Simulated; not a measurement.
System: C₄, charge 0, multiplicity 3. SMILES: [C][C][C][C]
Coordinates optimised at B3LYP-D3(BJ)/def2-TZVP:
```xyz
4

C      0.0000     0.0000    -1.9483
C      0.0000     0.0000    -0.6434
C      0.0000     0.0000     0.6434
C      0.0000     0.0000     1.9483
```
Charge 0, spin multiplicity 3.

Give the harmonic wavenumbers at B3LYP-D3(BJ)/def2-TZVP (finite differences of forces, unscaled).

177, 177, 379, 379, 942, 1598, 2124 cm⁻¹. Zero-point energy 8.3 kcal/mol.

From these and the geometry, give the ideal-gas thermochemistry at 298.15 K and 1 atm (rigid rotor, harmonic oscillator).

Point group D∞h, rotational symmetry number 2. Rotational constants 4.997, 4.997 GHz. S(trans) 37.53, S(rot) 14.77, S(vib) 6.94, S(elec, spin only) 2.18, S 61.4 cal/(mol K). H(298) - H(0) 3.27 kcal/mol; G - E(el) -6.8 kcal/mol.
